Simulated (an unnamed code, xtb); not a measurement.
One start, two levels: Al3Si2, start arrangement: trigonal bipyramid, atoms in the order Si-Al-Al-Si-Al.

```xyz
5

Si    -0.0737     1.0274    -0.9430
Al    -1.1116    -0.3053     0.7882
Al     1.1853    -0.7220     0.1547
Si     0.6129     1.2992     1.3676
Al    -0.6129    -1.2992    -1.3676
```
Charge 0, spin multiplicity 2.

With GFN2-xTB (xtb) the first stationary point (minimum) lies 21.8 kcal/mol below the start; the atoms rearrange to a network that is three-dimensional, 8 bonds (1 Al with 3 neighbours, 2 Al with 4 neighbours, 1 Si with 2 neighbours, 1 Si with 3 neighbours); point group Cs.

Q: What does B3LYP (VWN5)-D3(BJ)/def2-TZVP, unrestricted (unnamed code) give from the same start?

A: A different structure: the first stationary point (saddle of order 2, 162i, 114i cm⁻¹; Cs, probably held by the symmetry of the start) lies 29.2 kcal/mol below the start; after following the imaginary mode down by a further 13.3 kcal/mol, the atoms rearrange to a network that is three-dimensional, 5 bonds (1 Al with 1 neighbour, 2 Al with 2 neighbours, 1 Si with 2 neighbours, 1 Si with 3 neighbours); point group C1.
Bonds (Å): Si1–Si4 2.200, Si1–Al5 2.538, Al2–Si4 2.505, Al3–Si4 2.499, Al3–Al5 2.674; angles (°): Si4–Si1–Al5 107.6, Si4–Al3–Al5 95.4, Si1–Si4–Al2 124.0, Si1–Si4–Al3 81.1, Al2–Si4–Al3 80.3, Si1–Al5–Al3 71.9. The multiplicity was held at 2; other spin states were not compared, and one may lie lower.
GFN2-xTB: This xTB method has no spin polarisation; the multiplicity only sets the occupations.
B3LYP (VWN5)-D3(BJ): Another start of this set ends 7.63 kcal/mol lower at this level (planar, 6 bonds (1 Al with 1 neighbour, 2 Al with 2 neighbours, 1 Si with 3 neighbours, 1 Si with 4 neighbours); Cs).
B3LYP (VWN5)-D3(BJ): <S²> = 0.76. Bonds are judged by distance (1.2 times the sum of covalent radii, 1.32 for bridging hydrogen, 1.5 where pieces are held stiffly; atoms across a flat four-ring of two O, N, S or halogen bridges, and doubly bridged s-block atoms, are not joined).
